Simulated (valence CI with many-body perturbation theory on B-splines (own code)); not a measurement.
Values are calculated unless marked as measured or tabulated.
# Ladder of approximations for Ac LXXXIV

Level of theory: relativistic CI+MBPT: four valence electrons over a frozen Dirac-Fock core [He], a basis of 11 s, 11 p, 9 d, 7 f, 5 g, 2 h, 1 i functions for each j, with the one-electron correlation potential Σ1 (screened to all orders), the two-electron term Σ2, the three-electron term Σ3, Breit, model QED; selected single and double excitations, second order for the rest (own B-spline code, finite nucleus).

No measured spectrum was set against this ion. As an estimate, large intervals hold to a few tenths of a per cent, small ones and those within an open d or f shell to about a per cent. Among the levels kept, up to 290 cm⁻¹ of a level comes from second order outside the variational space, and about a tenth of that is noise between levels of different J, which matters for small intervals.

Each rung adds one term. CI alone is the Dirac-Coulomb CI over the frozen core; QED comes last and gives the full result, which names the levels. Energies are above (2s^2 2p1/2^2) J=0 on the same rung, in eV.

Levels are named by their leading jj configuration (3d3/2^4 stands for four electrons in 3d with j = 3/2), which in mixed levels can hold well under half, so a name can repeat and another be missing. Letters in brackets count levels of one name in rising energy.

```
                     Level  CI alone   + Σ1   + Σ2   + Σ3  + Breit   Full
    (2s^2 2p1/2 2p3/2) J=1      3433   3434   3434   3434     3387   3389
    (2s^2 2p1/2 2p3/2) J=2      3465   3466   3466   3465     3404   3406
    (2s 2p1/2^2 2p3/2) J=2      3859   3859   3859   3859     3838   3806
    (2s 2p1/2^2 2p3/2) J=1      3967   3967   3966   3966     3952   3919
        (2s^2 2p3/2^2) J=2      6930   6931   6931   6931     6834   6839
        (2s^2 2p3/2^2) J=0      6997   6998   6998   6998     6917   6922
(2s 2p1/2 2p3/2^2) J=2 [a]      7254   7254   7254   7254     7192   7161
    (2s 2p1/2 2p3/2^2) J=3      7324   7324   7324   7324     7238   7208
    (2s 2p1/2 2p3/2^2) J=0      7378   7379   7379   7378     7330   7299
(2s 2p1/2 2p3/2^2) J=1 [a]      7418   7419   7418   7418     7359   7328
(2s 2p1/2 2p3/2^2) J=2 [b]      7438   7438   7438   7437     7364   7334
(2s 2p1/2 2p3/2^2) J=1 [b]      7430   7430   7430   7429     7371   7340
     (2p1/2^2 2p3/2^2) J=2      7871   7871   7870   7870     7839   7774
     (2p1/2^2 2p3/2^2) J=0      7939   7939   7938   7938     7924   7859
          (2s 2p3/2^3) J=2     10822  10823  10823  10822    10717  10689
          (2s 2p3/2^3) J=1     10929  10930  10930  10929    10830  10802
       (2p1/2 2p3/2^3) J=1     11322  11322  11321  11321    11255  11191
       (2p1/2 2p3/2^3) J=2     11353  11354  11353  11353    11272  11208
             (2p3/2^4) J=0     14849  14849  14849  14849    14744  14683
       (2s^2 2p1/2 3s) J=0     16352  16353  16353  16352    16286  16293
       (2s^2 2p1/2 3s) J=1     16358  16359  16359  16359    16289  16297
    (2s^2 2p1/2 3p1/2) J=1     16475  16476  16476  16475    16415  16412
    (2s^2 2p1/2 3p1/2) J=0     16538  16538  16538  16538    16484  16481
       (2s 2p1/2^2 3s) J=1     16739  16739  16739  16739    16709  16681
       (2s 2p1/2^2 3s) J=0     16788  16789  16788  16788    16761  16733
    (2s 2p1/2^2 3p1/2) J=1     16871  16871  16871  16871    16850  16812
    (2s 2p1/2^2 3p1/2) J=0     16868  16868  16868  16868    16852  16814
    (2s^2 2p1/2 3p3/2) J=2     17518  17519  17519  17519    17446  17444
    (2s^2 2p1/2 3p3/2) J=1     17516  17516  17516  17516    17447  17445
    (2s^2 2p1/2 3d3/2) J=2     17601  17602  17602  17602    17529  17525
    (2s^2 2p1/2 3d3/2) J=1     17632  17633  17633  17633    17557  17554
```

Q: How does the ionisation energy move along the ladder, and which term matters most?

A: CI alone 28697, + Σ1 28697, + Σ2 28698, + Σ3 28697, + Breit 28618, + QED 28615 eV. The largest step is Breit, -79 eV. NIST lists 28610 ± 190 eV (theoretical).

The calculation behind this took 3.2 min of wall time on one thread of Arm Neoverse V2. The host was shared with other jobs.
